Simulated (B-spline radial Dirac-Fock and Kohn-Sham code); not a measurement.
## Relativistic shifts of the levels of Th⁴⁸⁺

System: thorium as Th⁴⁸⁺, configuration [Kr] 4d6.

Both columns are ΔSCF binding energies of the configuration average from a radial finite-basis atomic code: non-relativistic Hartree-Fock with a point nucleus, and Dirac-Fock with a finite nucleus and the Coulomb interaction alone, averaged over the two j levels with weights 2j+1.

```
shell  Hartree-Fock (eV)  Dirac-Fock (eV)  shift (eV)  shift (%)
   1s            98900.6         112712.4   +13811.80     +13.97
   2s            19145.0          22955.4    +3810.41     +19.90
   2p            18561.5          19882.8    +1321.36      +7.12
   3s             6512.4           7527.7    +1015.28     +15.59
   3p             6236.2           6637.7     +401.54      +6.44
   3d             5731.1           5722.3       -8.76      -0.15
   4s             3036.7           3379.9     +343.22     +11.30
   4p             2904.0           3047.2     +143.11      +4.93
   4d             2679.4           2690.6      +11.15      +0.42
```

Relativity binds 1s, 2s, 2p, 3s, 3p, 4s, 4p, 4d more strongly, among those listed most of all 2s in relative terms, and 3d more weakly, because the contracted s and p shells screen the nucleus better.

Values without a named source are computed, but for edge energies of neutral atoms, which are taken from tables.
